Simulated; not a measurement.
C5H5, charge +1, singlet, geometry from GFN2-xTB (a state made from the parent by changing its charge). Base run: PBE/6-31G.

The input:
Input:
```yaml
crystal:
  periodic: [false, false, false]
  atoms:
    - {symbol: C, position_ang: [0.50074537, 0.81819175, -0.32988210]}
    - {symbol: C, position_ang: [-0.70586189, 1.17009358, -0.08873302]}
    - {symbol: C, position_ang: [-1.00965129, -0.27913191, 0.33848979]}
    - {symbol: C, position_ang: [0.26297918, -1.10749204, 0.19311027]}
    - {symbol: C, position_ang: [1.27133515, -0.33588026, -0.26240290]}
    - {symbol: H, position_ang: [-1.35970528, 2.01262902, -0.11341136]}
    - {symbol: H, position_ang: [-1.34874892, -0.27046700, 1.37881688]}
    - {symbol: H, position_ang: [-1.80242205, -0.67186881, -0.30541626]}
    - {symbol: H, position_ang: [0.29282264, -2.15544713, 0.43482971]}
    - {symbol: H, position_ang: [2.30077447, -0.50953277, -0.49831117]}
basis:
  gaussian:
    orbitals: 6-31G
hamiltonian:
  xc: pbe
total_charge: 1
```

The base run was repeated with changes; each row names its change, and settings that it needs were set with it.

```json
[
 {"change": "base", "ΔE vs base (mEh)": "0.000"},
 {"change": "final_grid = 4, 8, 17", "ΔE vs base (mEh)": "0.729"},
 {"change": "point_charge = charge:1.0 position_ang:-4.6739, 2.3076, 2.2", "ΔE vs base (mEh)": "96.772"},
 {"change": "point_charge = charge:-1.0 position_ang:4.1786, 1.7417, 2.9928", "ΔE vs base (mEh)": "-93.807"},
 {"change": "accuracy = high", "ΔE vs base (mEh)": "0.010"},
 {"change": "lower_state_search = full", "ΔE vs base (mEh)": "0.000"},
 {"change": "fitting.mean_field = def2-universal-JKFIT", "ΔE vs base (mEh)": "-0.065"},
 {"change": "final_grid = 6, 12, 29", "ΔE vs base (mEh)": "0.028"},
 {"change": "lower_state_search = off", "ΔE vs base (mEh)": "0.000"},
 {"change": "nuclear_model = gaussian", "ΔE vs base (mEh)": "0.016"},
 {"change": "final_grid = 10, 20, 41", "ΔE vs base (mEh)": "0.000"}
]
```
